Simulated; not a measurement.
All-electron atom: the curium ion Cm31+ in [Kr] 4d10 4f14 5s2 5p3.

Calculated with a radial shooting solver on a logarithmic mesh with Libxc functionals: scalar-relativistic Kohn-Sham, PBE, spin-polarised, spherical densities, finite nucleus; open shells are filled with parallel spins first (spin-orbit coupling, left out, can overturn this in heavy ions); Fermi nuclear charge, rms radius 5.8153 fm.

Energy parts (eV):
total: -837437.79
kinetic: 1004196.56
electron-nucleus: -2076339.39
Hartree: 247599.50
exchange-correlation: -12894.46

Orbitals (lengths in bohr, moments of r in powers of bohr; r(max) is where P^2 peaks):
orbital  occ.  eigenvalue (eV)    r(max)
1s up       1        -129623.7  0.007511
1s down     1        -129622.6  0.007511
2s up       1        -25382.87   0.04519
2s down     1        -25382.27   0.04519
2p up       3        -20939.88   0.03908
2p down     3        -20938.98   0.03908
3s up       1        -7158.717    0.1281
3s down     1        -7158.001    0.1282
3p up       3        -5936.107    0.1319
3p down     3        -5935.324    0.1319
3d up       5        -4944.518    0.1080
3d down     5        -4943.755    0.1080
4s up       1        -2503.096    0.2838
4s down     1        -2501.821    0.2838
4p up       3        -2100.258    0.3048
4p down     3        -2098.860    0.3048
4d up       5        -1720.130    0.3064
4d down     5        -1718.532    0.3064
4f up       7        -1329.088    0.2621
4f down     7        -1327.436    0.2620
5s up       1        -1169.819    0.5643
5s down     1        -1162.179    0.5628
5p up       3        -1023.541    0.6156
5p down     0        -1015.476    0.6146

The highest occupied level is 5p up at -1023.5 eV. Summed over all electrons, <r^2> = 6.207 bohr^2, which gives a Langevin (diamagnetic) susceptibility term of -4.92 x 10^-6 cm^3/mol. The density falls to 0.001 e/bohr^3 at r = 1.37 bohr. Spin moment in Bohr magnetons: 3.

Cost: the calculation behind this needed 0.23 s (wall time) on one thread (processor not recorded).
